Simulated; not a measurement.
Pa+, 90 electrons, occupied as [Xe] 4f14 5d10 5f2 6p6 7s2 7p2 (not the ground configuration).

Calculated with a radial shooting solver on a logarithmic mesh with Libxc functionals: Dirac Kohn-Sham, PBEsol, spin-unpolarised, spherical densities, point nucleus; open shells fill j = l - 1/2 first.

Energy parts (hartree):
total: -27291.3870
kinetic: 33291.9150
electron-nucleus: -70260.8829
Hartree: 10139.0370
exchange-correlation: -461.4561

Orbitals (lengths in bohr, moments of r in powers of bohr; <r^-3> diverges for s and p1/2):
orbital,occ.,eigenvalue (hartree),<r^-3>,<1/r>,<r>
1s1/2,2,-4144.536,-,120.6,0.01386
2s1/2,2,-771.4016,-,30.40,0.05746
2p1/2,2,-743.4703,-,30.29,0.04661
2p3/2,4,-610.2254,33940,22.50,0.05670
3s1/2,2,-194.5033,-,11.07,0.1496
3p1/2,2,-181.8460,-,10.96,0.1406
3p3/2,4,-151.2360,8377,8.900,0.1588
3d3/2,4,-131.1682,1489,8.805,0.1370
3d5/2,6,-124.9236,1153,8.385,0.1424
4s1/2,2,-49.71803,-,4.739,0.3257
4p1/2,2,-44.04399,-,4.625,0.3243
4p3/2,4,-36.10527,2195,3.915,0.3606
4d3/2,4,-27.06034,364.9,3.735,0.3579
4d5/2,6,-25.59659,275.1,3.587,0.3689
4f5/2,6,-13.71688,67.26,3.315,0.3596
4f7/2,8,-13.33952,63.03,3.260,0.3651
5s1/2,2,-11.51247,-,2.093,0.6822
5p1/2,2,-9.33185,-,1.980,0.7111
5p3/2,4,-7.47765,510.7,1.719,0.7900
5d3/2,4,-4.29065,69.69,1.497,0.8879
5d5/2,6,-4.01582,51.88,1.443,0.9157
5f5/2,2,-0.74287,5.955,0.9545,1.370
5f7/2,0,-0.71112,5.492,0.9354,1.397
6s1/2,0,-2.31330,-,0.9051,1.474
6p1/2,2,-1.65824,-,0.8121,1.626
6p3/2,4,-1.31505,93.07,0.7107,1.823
6d3/2,0,-0.53270,8.483,0.5200,2.465
6d5/2,0,-0.49965,6.224,0.5004,2.555
7s1/2,2,-0.47983,-,0.3788,3.365
7p1/2,2,-0.32463,-,0.3214,3.935
7p3/2,0,-0.27053,14.91,0.2872,4.377

The highest occupied level is 7p1/2 at -8.834 eV. The configuration is held as typed, so some empty levels lie below it. Summed over all electrons, <r^2> = 104.5 bohr^2, which gives a Langevin (diamagnetic) susceptibility term of -82.7 x 10^-6 cm^3/mol.

Timing: the run behind this needed 0.3 s of wall time on one thread of Arm Neoverse N1. The host was shared with other jobs.
